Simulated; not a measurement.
Q: Numerical settings for the bohrium ion Bh3+, [Rn] 5f14 6d4. Calculated with a radial shooting solver on a logarithmic mesh with Libxc functionals: Dirac Kohn-Sham, PBEsol, spin-unpolarised, spherical densities, finite nucleus; open shells are shared between the two j in proportion to 2j + 1; Fermi nuclear charge, rms radius 5.97 fm (estimated from 0.836 A^(1/3) + 0.57 fm). The defaults (mesh step 0.008 in ln r, mesh end at 40 bohr or more with all orbitals vanishing there, Anderson mixing 0.5 over 9 steps, residual threshold near 1e-9 with the energy settled to 1e-9 hartree or 1e-11 of itself, here a cap of 60 iterations) give E = -41781.147 hartree and 6d5/2 at -30.009 eV in 15 iterations. Run on one thread of a shared host, so times are rough (Arm Neoverse N1): 0.27 s of CPU time, 0.27 s wall, 15 iterations on 2259 mesh points. One setting is changed at a time: mesh step in ln r 0.003; mesh step in ln r 0.08; mesh step in ln r 0.012; mesh end (bohr) 400; mesh end (bohr) 12; residual threshold 1e-16; residual threshold 1e-05; mixing 0.2; linear mixing, mixing 1; linear mixing, mixing 0.2; mixing history 20; iteration cap 3. Which runs fail to converge, and which converge to a wrong energy?

A: Not converged within the cap: mesh step in ln r 0.08; residual threshold 1e-16; linear mixing, mixing 1; linear mixing, mixing 0.2; iteration cap 3. No run marked as converged misses the energy by more than 1 mhartree.
